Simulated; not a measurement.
Input:

Input:
```yaml
crystal:
  periodic: [false, false, false]
  atoms:
    - {symbol: Si, position_ang: [-1.53619033, 0.29221664, -0.40696884]}
    - {symbol: As, position_ang: [0.71875004, -0.13014525, 0.20687279]}
    - {symbol: H, position_ang: [-1.78935326, 1.75630085, -0.29774002]}
    - {symbol: H, position_ang: [-2.42810929, -0.40119054, 0.56423249]}
    - {symbol: H, position_ang: [1.29611773, 0.41542681, -1.09383569]}
    - {symbol: H, position_ang: [0.70925816, -1.56677673, -0.30189512]}
basis:
  gaussian:
    orbitals: def2-TZVPD
hamiltonian:
  xc: {name: wB97X}
magnetization: {spin_polarized: true, initial_magnetization: 1}
```

Problem. What final total energy does it print?

Solution. -2527.76161 Eh (wB97X/def2-TZVPD). The basis has 133 functions.
